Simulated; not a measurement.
Basis-set extrapolation for `OB1C=C1[SiH3]` (PBE0-D4/def2-TZVP geometry, frozen core). Multiplicity 1, RHF reference.

```csv
,def2-TZVPP,def2-QZVPP
HF,-467.208786,-467.225741
MP2 correlation,-0.755996,-0.810236
CCSD(T) correlation,-0.826780,not run
```

Energies in hartree. Use E(X) = E(∞) + A·exp(−7.88·√X) for Hartree–Fock and E(X) = E(∞) + B·X^(−2.97) for correlation, with X = 3 and 4, and add CCSD(T) minus MP2 of the smaller set to the MP2 limit.

**Question.** What is the CCSD(T) energy at the basis-set limit?

**Answer.** HF limit: -467.225741 + (-0.016955) × 0.13774 = -467.22808. MP2 limit: -0.810236 + (-0.054240) × 0.74074 = -0.85041. Higher-order term: -0.826780 − (-0.755996) = -0.07078. Total: -468.14927 hartree, 71.4 kcal/mol below CCSD(T)/def2-TZVPP.

Wall-clock times of runs on this molecule (10 atoms): PBE0-D4/def2-TZVPP single point, 4.6 s; CCSD(T)/def2-TZVPP single point, 9.5 min. They ran on 2 threads of Arm Neoverse V2. The hosts were shared, so the times are rough. The program was a development build.
